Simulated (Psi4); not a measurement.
Input for Psi4, for a furyl radical (the hydrogen is missing from a carbon not bonded to oxygen) with one C–H bond stretched far beyond its equilibrium length:
```
memory 2 GB

molecule mol {
0 2
  O     0.003210    0.037124    1.100777
  C    -0.004705    1.132784    0.306132
  C     0.006077   -1.038904    0.290733
  C    -0.006685    0.732466   -0.983357
  C     0.000199   -0.672687   -1.022982
  H    -0.008057    2.094604    0.774367
  H     0.012330   -2.003975    0.757835
  H     0.001044   -1.691712   -2.396718
}

set basis sto-3g
set reference uks

energy('pbe')
print_variables()
```

Question: Predict the dipole moment from PBE/STO-3G in Psi4.

Answer: 0.37 D

Question: What is the computed <S^2> (PBE/STO-3G)?

Answer: 0.757

Question: Estimate the total energy that PBE/STO-3G returns for this input.

Answer: -226.016411 Ha

Question: What is the nuclear repulsion energy, which depends on the geometry alone and not on the functional or basis?

Answer: 151.4026 Eh

The dipole moment, <S^2> and total energy belong to the state on which the SCF converged, which isn't shown to be the lowest.

Question: Roughly what does it cost on one core?

Answer: about 11 core-seconds (a rough figure).
